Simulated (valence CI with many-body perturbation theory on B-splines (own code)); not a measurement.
**Sensitivity of CI+MBPT for Es LXXVIII**

Computed by configuration interaction combined with many-body perturbation theory (CI+MBPT): four valence electrons over a frozen Dirac-Fock core [Ar], a basis of 6 s, 6 p, 5 d, 5 f, 1 g functions for each j, with the one-electron correlation potential Σ1, the two-electron term Σ2, the three-electron term Σ3, Breit, model QED; selected CI, second order for the rest, scaled by the run's own slope (own B-spline code, finite nucleus).

The last digits are not significant, and no measured levels were compared; by estimate large intervals hold to a few tenths of a per cent, small ones and those within an open d or f shell to about a per cent. Only levels of the ground parity were solved; by the run's estimate the other parity begins above the list, which can be wrong where configurations are misplaced.

The reference run has the lowest level (3d3/2^4) J=0 and an ionisation energy of 10398.4 eV. Its largest variational space holds 5115 state functions.

Levels are named by their leading jj configuration (3d3/2^4 stands for four electrons in 3d with j = 3/2), which in mixed levels can hold well under half, so a name can repeat and another be missing.

Changed runs:
A. scale of Σ1 1 → 0; scale of Σ2 1 → 0; three-electron term on → off
B. cutoff of virtual states (hartree) 19602 → 43680
C. size limit of the variational space 10000 → 6000; box radius (bohr) 1.4693 → 3.06
D. scale of Σ1 1 → 3 (bad on purpose)

Excitation energies of the reference run in cm⁻¹, and shifts in cm⁻¹:

```csv
Level,Reference,A,B,C,D
(3d3/2^3 3d5/2) J=1,2199990,-14069,+3.2,+0.2,+10701
(3d3/2^3 3d5/2) J=4,2319000,-12688,+3.2,-0.1,+10721
(3d3/2^3 3d5/2) J=2,2386260,-11119,+3.2,0,+10815
(3d3/2^3 3d5/2) J=3,2418980,-10658,+3.2,-0.1,+10817
Ionisation energy (eV),10398.4,-12.5,+0.0007,-0.0003,+5.7
```

Time and hardware: 5 timed runs behind this took 21 to 25 s of wall time each (median 23 s), on one thread of Arm Neoverse N1. The hosts were shared, so the times are rough.
